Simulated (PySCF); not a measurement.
Species: phosphorus bromide difluoride, BrF2P.
Structure used (PBE0-D3(BJ)/def2-SVP), in Å, numbered top down from 1:
```xyz
4
BrF2P angstrom
F     -0.6050   -0.3696   -1.2876
P     -0.5007    0.4390    0.0887
F     -0.5875   -0.8216    1.0699
Br     1.7024    0.7660    0.1298
```

Computed, not measured: PBE0-D3(BJ)/def2-SVP geometry optimisation, gas phase in PySCF.

Take the most abundant isotopes and a rigid rotor. 

**Question.** Give the principal moments of inertia and the rotational constants in MHz.

**Answer.** Ia = 69.56, Ib = 236.81, Ic = 276.72 u·Å²; 505379 MHz·u·Å²/I gives A = 7265, B = 2134, C = 1826 MHz.

**Question.** Classify the top.

**Answer.** An asymmetric top; Ray's κ = -0.887.

**Question.** Is it planar, by Δ = Ic − Ia − Ib?

**Answer.** Not planar: Δ = Ic − Ia − Ib = -29.65 u·Å². For a rigid frame Δ = −2 Σ m c², so Σ m c² = 14.83 u·Å² lies off the ab plane. The atom farthest from that plane is 0.56 Å away.

**Question.** Where do the levels up to J = 3 lie, in MHz?

**Answer.** Above 0(0,0):
J = 1: 1(0,1) 3960, 1(1,1) 9091, 1(1,0) 9399
J = 2: 2(0,2) 11868, 2(1,2) 16705, 2(1,1) 17628, 2(2,1) 33021, 2(2,0) 33034
J = 3: 3(0,3) 23696, 3(1,3) 28116, 3(1,2) 29963, 3(2,2) 44902, 3(2,1) 44969, 3(3,1) 71335, 3(3,0) 71335
The levels of one J sum to (2J + 1)J(J + 1)(A + B + C)/3.

**Question.** Which lines would a microwave search look for?

**Answer.** The dipole components are |μa| = 0.21 D, |μb| = 0.00 D, |μc| = 1.13 D; the mirror of this Cs structure is the ac plane, so μb vanishes by symmetry and there are no b-type lines. Intensities carry the squares of the components, which stand as 0.04 : 1.00 (a : c). Some of the stronger lines:

| type | branch | J(Ka,Kc) | MHz | lower level (cm⁻¹) |
| --- | --- | --- | --- | --- |
| c | Q | 4(1,4) ← 4(0,4) | 3912 | 1.314 |
| c | Q | 1(1,1) ← 1(0,1) | 5131 | 0.132 |
| c | Q | 3(2,2) ← 3(1,2) | 14940 | 0.999 |
| c | Q | 2(2,1) ← 2(1,1) | 15393 | 0.588 |
| c | R | 3(2,1) ← 2(1,1) | 27341 | 0.588 |
| c | R | 3(2,2) ← 2(1,2) | 28198 | 0.557 |
| c | Q | 5(4,2) ← 5(3,2) | 36948 | 3.571 |
| c | Q | 4(4,1) ← 4(3,1) | 36968 | 2.909 |
| c | R | 3(3,0) ← 2(2,0) | 38301 | 1.102 |
| c | R | 3(3,1) ← 2(2,1) | 38314 | 1.101 |
| c | R | 4(3,1) ← 3(2,1) | 42236 | 1.500 |
| c | R | 4(3,2) ← 3(2,2) | 42300 | 1.498 |
| c | R | 4(4,0) ← 3(3,0) | 52838 | 2.379 |
| c | R | 4(4,1) ← 3(3,1) | 52838 | 2.379 |
| c | R | 5(4,2) ← 4(3,2) | 56803 | 2.909 |
| c | R | 5(5,1) ← 4(4,1) | 67368 | 4.142 |

**Question.** Estimate the classical rotational partition function at 25 K, 100 K and 298.15 K.

**Answer.** Point group Cs, symmetry number σ = 1; q = (√π/σ)·√((kT/h)³/(ABC)), k/h = 20836.6 MHz/K: 3960 at 25 K, 31700 at 100 K, 163000 at 298.15 K.

Whether it is a minimum is left open (no frequencies). Constants of a rigid frame at the computed geometry: no zero-point averaging, no centrifugal distortion. Quadrupole hyperfine structure (79Br) is left out.

Time and hardware: the PBE0-D3(BJ)/def2-SVP geometry optimisation behind this (4 atoms in its input) needed 20 s of wall time on one thread of Arm Neoverse N1, with a peak memory of 0.37 GiB. The host was shared with other jobs, which can slow a run.
